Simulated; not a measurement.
Reactions of BrClH₄Si₂, SMILES `[SiH3][SiH](Cl)Br`.

Calculated with an electronic-structure code (gas phase, PBE0-D4/def2-TZVP geometries, no zero-point term in ΔE). CCSD(T)/CBS is the MP2 limit (def2-TZVPP, def2-QZVPP) plus CCSD(T) − MP2 in def2-TZVPP, frozen cores. This one scheme is used for every species, atoms too. For atomizations the MP2-based limit and the directly extrapolated one differ by several kJ/mol either way, and by 10 to 25 for some Ge, Se and Sn compounds, so smaller differences from it don't rank the levels. DFT in def2-TZVPP. Open shells (•) are unrestricted, without spin–orbit coupling. Spin–orbit coupling would lower the free atoms: a little for Cl, Si; clearly for Br. For Br, Sc outer-core shells are correlated without core-valence functions, so the limit isn't a true one: a few kJ/mol of doubt a bond, and 10 to 20 or more in all where bonds break to atoms. Scalar relativity is left out up to krypton. Each species was taken in one conformer, which may not be the lowest. Close contacts that the SMILES don't draw, and that count in the energies: Br···B 2.50 Å in `B[SiH](Cl)Br`.

| reaction | CCSD(T)/CBS(def2) (kJ/mol) |
| --- | --- |
| `[SiH3][SiH](Cl)Br` + H₂S → `[SiH3][SiH](S)Br` + HCl | 34 |
| `[SiH3][SiH](Cl)Br` + HBr → `[SiH3][SiH](Br)Br` + HCl | ? |
| `[SiH3][SiH](Cl)Br` + `C=N` → `C=N[SiH]([SiH3])Cl` + HBr | 47 |
| `[SiH3][SiH](Cl)Br` + `[OH][Sc]([F])[Cl]` → `[F][Sc]([Cl])[O][SiH3]` + `Cl[SiH2]Br` | ? |
| `[SiH3][SiH](Cl)Br` + H₂ → `Cl[SiH2]Br` + SiH₄ | -17 |
| `[SiH3][SiH](Cl)Br` + H₂ → `[SiH3][SiH2]Br` + HCl | 77 |
| `[SiH3][SiH](Cl)Br` → Br• + Cl• + 4 H• + 2 Si• | 2325 |
| `[SiH3][SiH](Cl)Br` + BH₃ → `B[SiH](Cl)Br` + SiH₄ | 17 |
| `[SiH3][SiH](Cl)Br` → `[SiH3]Cl` + `[SiH]Br` | 197 |
| `[SiH3][SiH](Cl)Br` + `NBO` → `OBN[SiH3]` + `Cl[SiH2]Br` | ? |

Question: Fill in the missing values. (An estimate is asked.)

Answer: Computed: `[SiH3][SiH](Cl)Br` + HBr → `[SiH3][SiH](Br)Br` + HCl: -0.8 kJ/mol; `[SiH3][SiH](Cl)Br` + `[OH][Sc]([F])[Cl]` → `[F][Sc]([Cl])[O][SiH3]` + `Cl[SiH2]Br`: -107.5 kJ/mol; `[SiH3][SiH](Cl)Br` + `NBO` → `OBN[SiH3]` + `Cl[SiH2]Br`: -42.9 kJ/mol.

Largest T1 diagnostic: 0.016, for `[OH][Sc]([F])[Cl]`.

Wall times of runs on species here (2 to 11 atoms): PBE0-D4/def2-TZVPP single point (20 runs), 0.05 to 6 s each on 2 to 4 threads; CCSD(T)/def2-TZVPP single point (20 runs), 0.1 s to 2.7 min each on 2 to 4 threads, plus one NVIDIA H100 GPU for one of the runs; PBE0-D4/def2-TZVP relaxation (20 runs), 0.15 to 52 s each on 2 to 4 threads, plus one NVIDIA H100 GPU for one of the runs; PBE0-D4/def2-TZVP vibrational analysis (19 runs), 0.15 s to 3.1 min each on 2 to 4 threads, plus one NVIDIA H100 GPU for one of the runs. They ran on various AMD EPYC, Arm Neoverse and Intel Xeon processors (where recorded). Some hosts and some GPUs were shared with other jobs. The program was a development build.
